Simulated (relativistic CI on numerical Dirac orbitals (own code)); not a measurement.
**No XV: q coefficients and field-shift factors**

Method of calculation: Dirac-Coulomb-Breit CI, orbitals from a KLI potential per configuration, derivatives by finite differences, unscaled Slater integrals, QED left out (own radial code, finite nucleus).

Configurations in the expansion (outside the closed core [Xe] 4f14 5d10): 5f⁷6s²6p, 5f⁹6s. The list is cut by size and lacks configurations that can hold low levels.

With x = (α/α₀)² − 1 an excitation energy changes as ω = ω₀ + qx; K = 2q/ω₀ is the relative enhancement. Terms are leading LS components, so labels can repeat. The field-shift factor is F = δν/δ⟨r²⟩ for the transition from the lowest level.

Lowest level 5f⁷6s²6p ⁹P3.

```
       Level  ω₀ (cm⁻¹)  q (cm⁻¹)  F (GHz/fm²)
5f⁷6s²6p ⁷P4    12941.0      2968        -10.9
5f⁷6s²6p ³D3    31489.5    -18550        -8.75
5f⁷6s²6p ⁵I4    37458.5    -15300        -10.8
5f⁷6s²6p ⁷D2    41664.9     -2638        0.143
5f⁷6s²6p ⁵H3    42896.9     -5992        -1.17
5f⁷6s²6p ⁷D1    44496.9     633.2         4.14
5f⁷6s²6p ⁵H4    45601.4    -907.1        0.253
5f⁷6s²6p ⁷K5    46582.0     -4410          1.1
5f⁷6s²6p ⁵P3    48693.8    -71.81        -3.16
5f⁷6s²6p ⁷K6    50230.3     853.3         5.21
5f⁷6s²6p ⁷F4    50296.0     -5429        -3.35
5f⁷6s²6p ⁷I8    51747.4      1530         3.13
5f⁷6s²6p ⁷I7    52228.5      3318         6.59
```

At this charge energies of transitions that change n are usually good to better than 1 %, and those within a shell (Δn = 0) to a few per cent. Terms inside the open d or f shell come out 10 to 20 % too wide with unscaled integrals. Levels and lines within the n = 5 or 6 shells can be off by up to 10 % or somewhat more, and those that change n by about 2 %, since core polarisation is missing.

Which transition from the lowest level has the largest |K|?

5f⁷6s²6p ³D3 at 31489.5 cm⁻¹, K = -1.18.
